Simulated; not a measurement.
Cf0.3+, configuration [Hg] 5f10 6p5.7 7s2 (fractional occupations, a model configuration).

Calculated with a radial shooting solver on a logarithmic mesh with Libxc functionals: Dirac Kohn-Sham, LDA (Slater exchange, Perdew-Wang correlation), spin-unpolarised, spherical densities, point nucleus; open shells are shared between the two j in proportion to 2j + 1.

Energy parts (Ry):
part                        energy
total                  -66185.2660
kinetic                 84515.3843
electron-nucleus      -174094.3712
Hartree                 24440.4278
exchange-correlation    -1046.7070

Orbitals (lengths in bohr, moments of r in powers of bohr; r(max) is where P^2 peaks):
| orbital | occ. | eigenvalue (Ry) | r(max) | <r^4> | <1/r> | <r^2> |
|---|---|---|---|---|---|---|
| 1s1/2 | 2 | -9948.681 | 0.007188 | 1.383e-07 | 138.9 | 0.0002173 |
| 2s1/2 | 2 | -1904.163 | 0.04391 | 0.00001815 | 35.60 | 0.003168 |
| 2p1/2 | 2 | -1839.319 | 0.03074 | 0.00001019 | 35.43 | 0.002152 |
| 2p3/2 | 4 | -1452.138 | 0.04051 | 0.00002159 | 24.52 | 0.003311 |
| 3s1/2 | 2 | -490.2391 | 0.1245 | 0.0006453 | 12.83 | 0.02057 |
| 3p1/2 | 2 | -460.8645 | 0.1148 | 0.0005412 | 12.70 | 0.01836 |
| 3p3/2 | 4 | -370.1697 | 0.1340 | 0.0009335 | 9.804 | 0.02442 |
| 3d3/2 | 4 | -325.0157 | 0.1025 | 0.0005805 | 9.711 | 0.01816 |
| 3d5/2 | 6 | -307.3390 | 0.1075 | 0.0006753 | 9.169 | 0.01975 |
| 4s1/2 | 2 | -129.4323 | 0.2762 | 0.01270 | 5.500 | 0.09419 |
| 4p1/2 | 2 | -115.9875 | 0.2716 | 0.01273 | 5.381 | 0.09322 |
| 4p3/2 | 4 | -91.57637 | 0.3083 | 0.02072 | 4.383 | 0.1194 |
| 4d3/2 | 4 | -70.60870 | 0.2950 | 0.02091 | 4.212 | 0.1168 |
| 4d5/2 | 6 | -66.23446 | 0.3052 | 0.02380 | 4.020 | 0.1248 |
| 4f5/2 | 6 | -38.58075 | 0.2554 | 0.02277 | 3.778 | 0.1142 |
| 4f7/2 | 8 | -37.38166 | 0.2598 | 0.02421 | 3.706 | 0.1180 |
| 5s1/2 | 2 | -29.66502 | 0.5639 | 0.2109 | 2.489 | 0.3883 |
| 5p1/2 | 2 | -24.19706 | 0.5765 | 0.2461 | 2.374 | 0.4159 |
| 5p3/2 | 4 | -17.95303 | 0.6504 | 0.4069 | 1.992 | 0.5341 |
| 5d3/2 | 4 | -10.02914 | 0.6914 | 0.6417 | 1.772 | 0.6529 |
| 5d5/2 | 6 | -9.10374 | 0.7149 | 0.7447 | 1.696 | 0.7024 |
| 5f5/2 | 4.28571 | -0.59074 | 0.8643 | 7.112 | 1.157 | 1.712 |
| 5f7/2 | 5.71429 | -0.47084 | 0.8829 | 9.135 | 1.116 | 1.880 |
| 6s1/2 | 2 | -4.35843 | 1.187 | 5.206 | 1.035 | 1.896 |
| 6p1/2 | 1.9 | -2.75092 | 1.289 | 8.602 | 0.9139 | 2.387 |
| 6p3/2 | 3.8 | -1.78613 | 1.505 | 17.88 | 0.7453 | 3.401 |
| 7s1/2 | 2 | -0.44818 | 3.154 | 367.6 | 0.3391 | 15.42 |

The highest occupied level is 7s1/2 at -6.098 eV. The density falls to 0.001 e/bohr^3 at r = 4.95 bohr. Summed over all electrons, <r^2> = 84.83 bohr^2, which gives a Langevin (diamagnetic) susceptibility term of -67.2 x 10^-6 cm^3/mol.

Timing: the calculation behind this took 0.22 s of wall time on one thread (processor not recorded).
